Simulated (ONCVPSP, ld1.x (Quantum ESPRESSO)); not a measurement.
## Pseudopotentials across the periodic table

Generated with ld1.x 7.5 (TM, RRKJ, ultrasoft, PAW), atompaw 4.2 or ONCVPSP 4.0.1. The cutoff is in Ry: for ld1.x and atompaw files where the sum of valence levels is converged to 10 mRy in a Bessel basis, for ONCV files where the hardest occupied wave has 1 mHa per electron of residual kinetic energy. The error is the largest all-electron minus pseudo excitation energy over each file’s own test configurations (ionisations up to +4, promotions, holes and added fractions of an electron), all of which were solved. The labels leave out finer settings (local radius, basis sizes, second energies), which also bear on the numbers. Spin-polarised tests are not counted. The rows are a selection from randomly drawn settings: files with unsolved tests, undetermined cutoffs or missed reference levels are left out.

A true bound ghost makes a file unfit for plane-wave use even where its test errors are small: the radial tests pick states by their node count and pass the ghost by.

| element | potential | cutoff (Ry) | largest error (meV) | bound ghosts |
| --- | --- | --- | --- | --- |
| Ar | ONCV, PBE, scalar-relativistic, rc 1.15/1.25/1.15 (spd), local d, core correction yes, reference 3s2 3p5.5, qcut 6.1/6.2/10.3, projectors 1/3/0 | 38 | +267 | p |
| Mo | PAW, PBE, scalar-relativistic, rc 1.65/2.60/2.35 (spd), local smoothed, core correction yes, reference 4s2 4p6 4d5 5s0.5 5p0 | 21 | -39 | none |
| Cd | ONCV, LDA (Perdew-Zunger), fully relativistic, rc 1.40/1.60/1.45/1.45 (spdf), local smoothed, core correction yes, reference 4s2 4p6 4d10, qcut 10.8/6.9/10.7/8.4, projectors 3/2/2/2 | 76 | +5.4 | none |
| Xe | TM semilocal, PBE, scalar-relativistic, rc 1.70/2.05/2.15 (spd), local s, core correction yes, reference 5s2 5p6 | 35 | -68 | none |
| Pt | RRKJ, PBE, scalar-relativistic, rc 2.25/1.60/1.25 (spd), local s, core correction yes, reference 5p6 5d8.5 6s0 6p0 | 110 | -600 | none |
| Au | ONCV, PBE, scalar-relativistic, rc 1.25/1.35/1.55/1.35 (spdf), local smoothed, core correction no, reference 5s2 5p6 5d10 6s1, qcut 7.6/8/6.6/7.8, projectors 2/2/2/1 | 72 | -35 | none |
| Np | ONCV, LDA (Perdew-Zunger), scalar-relativistic, rc 3.50/2.50/4.00/1.75 (spdf), local smoothed, core correction yes, reference 5f4 6p6 6d1 7s1.5, qcut 1.8/5.9/4.7/9.4, projectors 1/2/2/3 | 72 | -134 | s |

Task: Fill in the row for Co: ONCV, PBE, scalar-relativistic, rc 2.30/2.40/1.60 (spd), local smoothed, core correction yes, reference 3d7 4s2, qcut 2.4/3.6/9.4, projectors 2/2/2.

Result: cutoff 74 Ry, largest error -789 meV, bound ghosts: none.

Task: Fill in the row for Te: TM, BP86, scalar-relativistic, rc 1.95/1.95 (sp), local s, core correction yes, reference 5s2 5p4.

Result: cutoff 30 Ry, largest error -220 meV, bound ghosts: none.

Run times: 9 timed runs behind this took 1.4 to 5.8 s of wall time each (median 2.6 s), on one thread (processor not recorded).
